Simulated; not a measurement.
Reactions of H₈OSi₃ (`[SiH3]O[SiH2][SiH3]`).

Calculated with an electronic-structure code (gas phase, PBE0-D4/def2-TZVP geometries, no zero-point term in ΔE). CBS: MP2 limit from def2 TZ/QZ plus the TZ coupled-cluster correction, frozen cores. This one scheme is used for every species. DFT in def2-TZVPP. No spin–orbit coupling; open shells (•) take unrestricted orbitals. def2 core potentials past Kr. For Br, I outer-core shells are correlated without core-valence functions, which leaves a few kJ/mol of doubt a bond. Scalar relativity is left out up to krypton. Each species was taken in one conformer, which may not be the lowest.

| reaction | CCSD/CBS(def2) (kcal/mol) | ωB97M-V (kcal/mol) | HF/CBS(def2) (kcal/mol) |
| --- | --- | --- | --- |
| `[SiH3]O[SiH2][SiH3]` → `O[SiH2][SiH3]` + `[SiH2]` | 81.2 | 80.0 | 82.2 |
| `[SiH3]O[SiH2][SiH3]` + `OB1N[SiH2]1` → `[SiH3]OB1N[SiH2]1` + `[SiH3]O[SiH3]` | -25.3 | -24.6 | -31.7 |
| `[SiH3]O[SiH2][SiH3]` + HBr → `[SiH3]O[SiH2]Br` + SiH₄ | -27.7 | -27.9 | -31.0 |
| `[SiH3]O[SiH2][SiH3]` + `NC(N)O` → `NC(O)N[SiH3]` + `[SiH3]O[SiH3]` | -12.7 | -13.2 | -16.6 |
| `[SiH3]O[SiH2][SiH3]` + `[F][AlH][SH]` → `[F][AlH][S][SiH3]` + `O[SiH2][SiH3]` | 11.5 | 10.6 | 16.0 |
| `[SiH3]O[SiH2][SiH3]` + H₂ → `[SiH3]O[SiH3]` + SiH₄ | -7.3 | -7.1 | -14.4 |
| `[SiH3]O[SiH2][SiH3]` + `COB(C)S` → `CO[SiH2]O[SiH3]` + `CB([SiH3])S` | 4.8 | 5.3 | 3.7 |
| `[SiH3]O[SiH2][SiH3]` + `FC[SiH2]I` → `[SiH3][SiH2]I` + `FC[SiH2]O[SiH3]` | -4.1 | -4.0 | -4.4 |
| `[SiH3]O[SiH2][SiH3]` + `[CH3]`• → `[SiH3]O[SiH][SiH3]`• + CH₄ | -16.7 | -18.2 | -10.2 |
| `[SiH3]O[SiH2][SiH3]` + `C=[CH][AlH][CH2][SiH3]` → `C=C[SiH2]O[SiH3]` + `[SiH3][CH2][AlH][SiH3]` | -1.5 | -0.7 | -2.0 |

(1) Give the CCSD(T)/CBS values in the same order. (An estimate is asked.)

Largest T1 diagnostic: 0.015, for `[SiH3]O[SiH][SiH3]`•.

Answers

(1) The calculation gave: 81.6, -24.5, -27.3, -12.2, 10.7, -6.0, 5.0, -4.1, -17.8, -1.2 kcal/mol.

Wall-clock times of runs on species here (2 to 14 atoms): PBE0-D4/def2-TZVPP single point (26 runs), 0.05 to 6 s each on 2 to 4 threads; wB97M-V/def2-TZVPP single point (26 runs), 0.15 to 23 s each on 2 to 4 threads; PBE0-D4/def2-TZVP relaxation (26 runs), 0.15 s to 3.1 min each on 2 to 4 threads, plus one NVIDIA H100 GPU for one of the runs; PBE0-D4/def2-TZVP vibrational analysis (21 runs), 0.15 s to 3.6 min each on 2 to 4 threads, plus one NVIDIA H100 GPU for one of the runs. They ran on various AMD EPYC and Arm Neoverse processors (where recorded). Some hosts and some GPUs were shared, and the program was a development build.
